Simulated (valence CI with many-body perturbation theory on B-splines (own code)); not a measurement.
## E1 line list for Rf⁹⁸⁺

Calculated by relativistic CI+MBPT: four valence electrons over a frozen Dirac-Fock core [He], radial functions for each j: 11 s, 11 p, 9 d, 7 f, 5 g, 2 h, 1 i, with the one-electron correlation potential Σ1 (screened to all orders), the two-electron term Σ2, the three-electron term Σ3, Breit, model QED; selected single and double excitations, second order for the rest (own B-spline code, finite nucleus).

No measured spectrum was set against this ion. As an estimate, large intervals hold to a few tenths of a per cent, small ones and those within an open d or f shell to about a per cent.

Lines 151 to 200 of 289 in falling wavelength, among levels below 33673 eV, chosen from the strongest by gf and those to the six lowest levels. Wavelengths and rates use the calculated energies. Electric multipoles are in the length gauge, E1 and E2 with the static RPA response of the core. Weak lines are less certain than strong ones. Lines between different terms over intervals too small for the method are left out, as are lines whose strength nearly cancels. The highest levels of a list are the least certain.

Levels are named by their leading jj configuration (3d3/2^4 stands for four electrons in 3d with j = 3/2), which in mixed levels can hold well under half, so a name can repeat and another be missing. Letters in brackets count levels of one name in rising energy.

```csv
λ vac (Å),Upper,Lower,A (s⁻¹),S (a.u.)
0.7326,(2s 2p1/2 2p3/2 3s) J=3,(2s 2p1/2 2p3/2^2) J=2 [b],5.40e+13,7.33e-05
0.7324,(2s 2p1/2 2p3/2 3s) J=1 [a],(2s 2p1/2 2p3/2^2) J=1 [b],8.36e+13,4.86e-05
0.7321,(2s 2p1/2 2p3/2 3s) J=1 [a],(2s 2p1/2 2p3/2^2) J=1 [a],9.61e+13,5.58e-05
0.7320,(2s 2p1/2^2 3s) J=1,(2s 2p1/2^2 2p3/2) J=1,2.39e+14,1.39e-04
0.7319,(2p1/2^2 2p3/2 3s) J=1,(2p1/2^2 2p3/2^2) J=0,4.87e+14,2.83e-04
0.7308,(2s 2p1/2 2p3/2 3s) J=2 [b],(2s 2p1/2 2p3/2^2) J=1 [b],4.99e+14,4.80e-04
0.7306,(2s 2p1/2 2p3/2 3s) J=1 [a],(2s 2p1/2 2p3/2^2) J=0,3.69e+14,2.13e-04
0.7305,(2s 2p1/2 2p3/2 3s) J=2 [b],(2s 2p1/2 2p3/2^2) J=2 [b],1.18e+14,1.13e-04
0.7288,(2s 2p1/2^2 3s) J=0,(2s 2p1/2^2 2p3/2) J=1,1.40e+15,2.68e-04
0.7279,(2p1/2^2 2p3/2 3s) J=2,(2p1/2^2 2p3/2^2) J=2,7.36e+14,7.01e-04
0.7273,(2p1/2^2 2p3/2 3s) J=1,(2p1/2^2 2p3/2^2) J=2,1.21e+15,6.92e-04
0.7268,(2s^2 2p3/2 3s) J=1,(2s^2 2p3/2^2) J=0,4.95e+14,2.81e-04
0.7267,(2s 2p1/2 2p3/2 3s) J=1 [b],(2s 2p1/2 2p3/2^2) J=1 [b],2.95e+14,1.68e-04
0.7265,(2s 2p1/2 2p3/2 3s) J=0,(2s 2p1/2 2p3/2^2) J=1 [b],7.62e+14,1.44e-04
0.7263,(2s 2p1/2 2p3/2 3s) J=1 [b],(2s 2p1/2 2p3/2^2) J=1 [a],2.97e+14,1.69e-04
0.7263,(2s 2p1/2 2p3/2 3s) J=1 [b],(2s 2p1/2 2p3/2^2) J=2 [b],1.02e+15,5.77e-04
0.7262,(2s 2p1/2 2p3/2 3s) J=0,(2s 2p1/2 2p3/2^2) J=1 [a],9.64e+14,1.82e-04
0.7258,(2s 2p1/2^2 3s) J=1,(2s 2p1/2^2 2p3/2) J=2,1.24e+15,7.00e-04
0.7255,(2s 2p1/2 2p3/2 3s) J=2 [c],(2s 2p1/2 2p3/2^2) J=1 [a],7.24e+13,6.82e-05
0.7255,(2s 2p1/2 2p3/2 3s) J=3,(2s 2p1/2 2p3/2^2) J=3,6.61e+14,8.72e-04
0.7255,(2s 2p1/2 2p3/2 3s) J=2 [c],(2s 2p1/2 2p3/2^2) J=2 [b],5.69e+14,5.36e-04
0.7254,(2s 2p1/2 2p3/2 3s) J=1 [c],(2s 2p1/2 2p3/2^2) J=1 [a],5.63e+14,3.18e-04
0.7254,(2s 2p1/2 2p3/2 3s) J=1 [c],(2s 2p1/2 2p3/2^2) J=2 [b],9.59e+13,5.42e-05
0.7253,(2s 2p1/2 2p3/2 3s) J=2 [a],(2s 2p1/2 2p3/2^2) J=2 [a],6.60e+14,6.22e-04
0.7249,(2s^2 2p1/2 3s) J=1,(2s^2 2p1/2 2p3/2) J=2,1.22e+15,6.89e-04
0.7249,(2s 2p1/2 2p3/2 3s) J=1 [b],(2s 2p1/2 2p3/2^2) J=0,1.17e+14,6.62e-05
0.7245,(2s^2 2p1/2 3s) J=0,(2s^2 2p1/2 2p3/2) J=1,1.47e+15,2.76e-04
0.7244,(2s^2 2p1/2 3s) J=1,(2s^2 2p1/2 2p3/2) J=1,2.43e+14,1.37e-04
0.7234,(2s 2p1/2 2p3/2 3s) J=2 [b],(2s 2p1/2 2p3/2^2) J=3,1.03e+15,9.62e-04
0.7232,(2s 2p1/2 2p3/2 3s) J=1 [a],(2s 2p1/2 2p3/2^2) J=2 [a],1.12e+15,6.26e-04
0.7229,(2s^2 2p3/2 3s) J=2,(2s^2 2p3/2^2) J=2,7.43e+14,6.93e-04
0.7223,(2s^2 2p3/2 3s) J=1,(2s^2 2p3/2^2) J=2,1.23e+15,6.88e-04
0.7216,(2s 2p1/2 2p3/2 3s) J=2 [b],(2s 2p1/2 2p3/2^2) J=2 [a],6.89e+13,6.39e-05
0.7185,(2s 2p1/2 2p3/2 3s) J=2 [c],(2s 2p1/2 2p3/2^2) J=3,8.69e+13,7.96e-05
0.7021,(2s 2p1/2 2p3/2 3p1/2) J=1 [a],(2s^2 2p3/2^2) J=2,7.10e+11,3.64e-07
0.7017,(2s 2p1/2 2p3/2 3p1/2) J=2 [a],(2s^2 2p3/2^2) J=2,2.43e+10,2.07e-08
0.7007,(2s 2p1/2 2p3/2 3p1/2) J=3,(2s^2 2p3/2^2) J=2,7.61e+09,9.05e-09
0.6977,(2s 2p1/2^2 3p1/2) J=1,(2s^2 2p1/2 2p3/2) J=2,6.96e+11,3.50e-07
0.6972,(2s 2p1/2^2 3p1/2) J=1,(2s^2 2p1/2 2p3/2) J=1,2.23e+11,1.12e-07
0.6971,(2s 2p1/2 2p3/2 3p1/2) J=2 [b],(2s^2 2p3/2^2) J=2,1.95e+12,1.63e-06
0.6970,(2s 2p1/2^2 3p1/2) J=0,(2s^2 2p1/2 2p3/2) J=1,6.43e+12,1.07e-06
0.6955,(2s 2p1/2 2p3/2 3p1/2) J=1 [b],(2s^2 2p3/2^2) J=2,1.81e+09,9.00e-10
0.6954,(2s 2p1/2 2p3/2 3p1/2) J=2 [c],(2s^2 2p3/2^2) J=2,7.15e+11,5.93e-07
0.6938,(2s^2 2p1/2 4s) J=1,(2s^2 2p3/2^2) J=2,1.93e+11,9.55e-08
0.6914,(2s 2p1/2 2p3/2 3p1/2) J=1 [c],(2s^2 2p3/2^2) J=2,2.76e+12,1.35e-06
0.6807,(2p1/2^2 2p3/2 3s) J=2,(2s^2 2p3/2^2) J=2,5.18e+10,4.03e-08
0.6801,(2p1/2^2 2p3/2 3s) J=1,(2s^2 2p3/2^2) J=2,6.89e+10,3.21e-08
0.6726,(2s 2p1/2^2 4p1/2) J=1,(2s^2 2p3/2^2) J=2,5.31e+08,2.39e-10
0.6586,(2s^2 2p1/2 3p3/2) J=2,(2s 2p1/2^2 2p3/2) J=1,7.84e+11,5.53e-07
0.6585,(2s^2 2p1/2 3p3/2) J=1,(2s 2p1/2^2 2p3/2) J=1,2.15e+11,9.09e-08
```

Run time: the run behind this took 2.7 min of wall time on one thread of Arm Neoverse V1. The host was shared with other jobs.
